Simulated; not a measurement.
One change: `N=[C](N)[GaH2]` becomes `N=[C](N)[InH2]`.

PBE0-D4/def2-TZVP geometries, multiplicity 1. Each molecule was computed in one conformer, which needn't be the lowest.

Elements past krypton have def2 core potentials. Scalar relativity is left out up to krypton.

| property | `N=[C](N)[GaH2]` |
| --- | --- |
| ideal-gas entropy at 298 K and 1 bar (rigid rotor, harmonic PBE0-D4/def2-TZVP) / J/(mol·K) | 327 |
| zero-point energy (PBE0-D4/def2-TZVP) / kJ/mol | 160.6 |
| LUMO energy (PBE0/def2-TZVPP) / eV | -2.02 |
| size of the dipole moment (PBE/def2-TZVPP) / D | 2.17 |
| LUMO energy (B3LYP/def2-TZVPP) / eV | -2.30 |
| HOMO energy (PBE0/def2-TZVPP) / eV | -6.77 |

Task: What does the change do to each property? (Estimate.)

Result: Computed: 
```tsv
property	`N=[C](N)[InH2]`	shift
ideal-gas entropy at 298 K and 1 bar (rigid rotor, harmonic PBE0-D4/def2-TZVP) / J/(mol·K)	340	13
zero-point energy (PBE0-D4/def2-TZVP) / kJ/mol	155.6	-5.0
LUMO energy (PBE0/def2-TZVPP) / eV	-2.03	-0.01
size of the dipole moment (PBE/def2-TZVPP) / D	2.11	-0.06
LUMO energy (B3LYP/def2-TZVPP) / eV	-2.32	-0.02
HOMO energy (PBE0/def2-TZVPP) / eV	-6.52	0.25
```

Dipoles are sizes alone; their direction can turn.

B3LYP here is the variant with VWN-RPA as its local correlation; programs differ in this.

Wall times of runs on species here (9 atoms): PBE0-D4/def2-TZVPP single point (2 runs), 1.5 to 4 s each; PBE0-D4/def2-TZVP relaxation (2 runs), 17 to 97 s each; PBE0-D4/def2-TZVP vibrational analysis (2 runs), 64 s to 3 min each. They ran on 2 threads of AMD EPYC 9R45 or Arm Neoverse V1. The hosts were shared with other jobs. The program was a development build.
